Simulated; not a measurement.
CH$_{9}$NOSi, singlet: at the end structure of a reaction step.

Input (in.yaml):

```yaml
crystal:
  periodic: [false, false, false]
  atoms:
    - {symbol: Si, position_ang: [-0.806045, -1.251304, 0.056073]}
    - {symbol: H, position_ang: [2.973938, 1.409200, -0.449025]}
    - {symbol: O, position_ang: [-1.275028, 0.119087, -0.720733]}
    - {symbol: C, position_ang: [-1.105822, 1.404461, -0.175331]}
    - {symbol: H, position_ang: [-1.427426, -1.278519, 1.408470]}
    - {symbol: H, position_ang: [-1.285372, -2.326043, -0.839776]}
    - {symbol: H, position_ang: [2.419982, 0.921171, -0.332571]}
    - {symbol: N, position_ang: [0.867660, -1.427769, 0.333923]}
    - {symbol: H, position_ang: [-1.624392, 2.121794, -0.814174]}
    - {symbol: H, position_ang: [-0.047398, 1.683753, -0.128509]}
    - {symbol: H, position_ang: [-1.528285, 1.474219, 0.835051]}
    - {symbol: H, position_ang: [1.535625, -1.647381, -0.384553]}
    - {symbol: H, position_ang: [1.302465, -1.202566, 1.211153]}
basis:
  gaussian: {orbitals: def2-SVP}
hamiltonian: {xc: pbe, dispersion: d4}
```

Command:

```bash
dft run in.yaml --threads 4 --pin off --events-out ev --progress --plain --max-ram 9574MiB
```

Output of the program:

```
Functional definition: PBE
  name "PBE"
  cite "Perdew, Burke & Ernzerhof, Phys. Rev. Lett. 77, 3865 (1996) doi:10.1103/PhysRevLett.77.3865"
  parent pbe
  parameter kappa = 0.804
  parameter beta = 0.06672455060314922
  exchange = pbe_x(kappa = kappa, mu = beta*pi^2/3)
  correlation = pbe_c(beta = beta)
1191 factors; their error is unknown
mean field evaluation 1: about -12570.6846 eV, gradient 7.7e1 eV
mean field evaluation 2: about -12537.9295 eV, gradient 1.4e2 eV
mean field evaluation 4: about -12582.6341 eV, gradient 1.1e1 eV
mean field evaluation 8: about -12582.8746 eV, gradient 1.3e-1 eV
mean field evaluation 16: about -12582.8126 eV, gradient 4.0e-5 eV
mean field -12582.81257444 eV, -462.4098331740 hartree, gradient 4.0e-5 eV, S^2 0.000000; 0 other end points of the search recorded, 0 dependent functions left out
reference -12582.81261276 eV, -462.4098345821 hartree; 22, 22 occupied and 83, 83 virtual orbitals, 1191 factors
Total energy: -12583.02402711 eV, -462.4176039164 hartree
```

The lines “mean field evaluation” count trial sets of orbitals through the whole run, from several starts and some on an approximate energy, so they need not fall steadily or lie above the final value.

The run took about 0.8 s on 4 CPU threads of an Arm Neoverse V2 (shared host).
